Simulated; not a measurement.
CH₂GeNO, SMILES `O=C=[N][GeH2]` radical, relaxed with UKS PBE-D4/def2-SVP in the Gaussian-basis code of the program from a rough embedded geometry. The force threshold is 0.03 eV/Å; the program also tests the step.

Charge 0, multiplicity 2.

Start:

```xyz
6

O     1.220    0.870   -2.124
C     0.238    0.463   -1.402
N    -0.779    0.065   -0.702
Ge   -0.489   -0.662    0.933
H    -1.206    0.112    2.044
H     1.016   -0.848    1.251
```

| step | energy (eV) | largest force (eV/Å) | largest move (Å) |
| --- | --- | --- | --- |
| 1 | -61099.2361 | 5.913 | 0.000 |
| 2 | -61099.9338 | 1.846 | 0.153 |
| 3 | -61099.9950 | 0.551 | 0.059 |
| 4 | -61100.0251 | 0.455 | 0.099 |
| 5 | -61100.0527 | 1.015 | 0.195 |
| 6 | -61100.0961 | 0.398 | 0.170 |
| 7 | -61100.1045 | 0.271 | 0.124 |
| 8 | -61100.1064 | 0.234 | 0.028 |
| 9 (rejected) | -61100.0694 | 1.881 | 0.195 |
| 10 | -61100.1127 | 0.173 | 0.098 |
| 11 | -61100.1138 | 0.012 | 0.058 |
| 12 (rejected) | -61100.1056 | 0.818 | 0.141 |
| 13 | -61100.1140 | 0.024 | 0.022 |
| 14 (rejected) | -61100.1136 | 0.173 | 0.056 |
| 15 | -61100.1142 | 0.029 | 0.024 |
| 16 | -61100.1142 | 0.090 | 0.037 |
| 17 | -61100.1143 | 0.047 | 0.010 |
| 18 | -61100.1144 | 0.024 | 0.020 |

End:

```xyz
6

O     0.619    0.867   -2.667
C     0.336    0.569   -1.557
N     0.048    0.324   -0.402
Ge   -0.403   -0.786    0.995
H    -1.501   -0.013    1.793
H     0.902   -0.962    1.839
```

Run time 20 s (4 threads of an Arm Neoverse V1 on a shared host); peak host memory 0.17 GiB.
